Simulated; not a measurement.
Input:

Input:
```yaml
crystal:
  periodic: [false, false, false]
  atoms:
    - {symbol: Ge, position_ang: [0.45031041, 0.44393230, -0.32386016]}
    - {symbol: O, position_ang: [-0.85024685, 1.29591660, -0.93438139]}
    - {symbol: Cl, position_ang: [-0.44752695, -1.44548037, 1.04932800]}
basis:
  gaussian:
    orbitals: def2-TZVPD
hamiltonian:
  xc: {name: B3LYP}
total_charge: -1
output: {forces: true}
```

Which total energy does the run end on?

-2612.66314 Eh (B3LYP/def2-TZVPD). The basis has 140 functions.
